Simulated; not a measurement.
The gradient vanishes at this geometry of F2H2O2Si (point group C2).

```xyz
7

O     -0.8746     1.0472    -0.4804
Si    -0.2141    -0.3398     0.0411
O      1.3694    -0.2617     0.3855
F     -0.5078    -1.3868    -1.1030
F     -0.8967    -0.8427     1.3724
H     -0.8523     1.8087     0.1068
H      1.9761    -0.0249    -0.3223
```
Charge 0, spin multiplicity 1.

Q: Is this stationary point a minimum or a saddle point for frozen-core MP2/def2-TZVP, restricted as run? Give the evidence from the Hessian.

A: Minimum. Vibrational wavenumbers (cm⁻¹): 195, 197, 277, 338, 362, 381 (the lowest ones).
